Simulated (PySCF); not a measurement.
# MO for M along group 3

r²SCAN with double-zeta basis sets in PySCF, for the lowest determinant that a PBE0 search found; no spin–orbit coupling. De refers to high-spin ground-configuration atoms. A positive dipole means M(−)O(+).

| M | basis | state (unpaired electrons) | Re (Å) | ωe (cm⁻¹) | De (eV) | μ (D) |
| --- | --- | --- | --- | --- | --- | --- |
| Y | def2-SVP | doublet (σ ↑) | 1.804 | 888 | 7.42 | -4.50 |
| La | x2c-SVPall | doublet (σ ↑) | 1.845 | 838 | n/a | -3.32 |
| Ac | ANO-RCC-VDZP | doublet (σ ↑) | 1.973 | 754 | n/a | -5.26 |

The shortest bond is that of YO (1.804 Å), the longest that of AcO (1.973 Å).

The rows differ in basis set, which adds steps of its own.

Relativity is treated differently too: Y scalar-relativistic core potentials; La spin-free X2C; Ac spin-free X2C.

De is n/a where a free atom or ion gave no sound limit at this level.

Down a group bonds as a rule get longer and wavenumbers fall, partly through the reduced mass; this series shows no clear exception.

The metal atom is held in its measured ground configuration; semilocal functionals can put another filling of s and d lower by some tenths of an eV, and De to that atom would be smaller. These are scalar-relativistic numbers at best; spin–orbit coupling would shift them, the dissociation energy most. With d or f electrons several states lie close, and the lowest PBE0 determinant need not be the measured ground state.
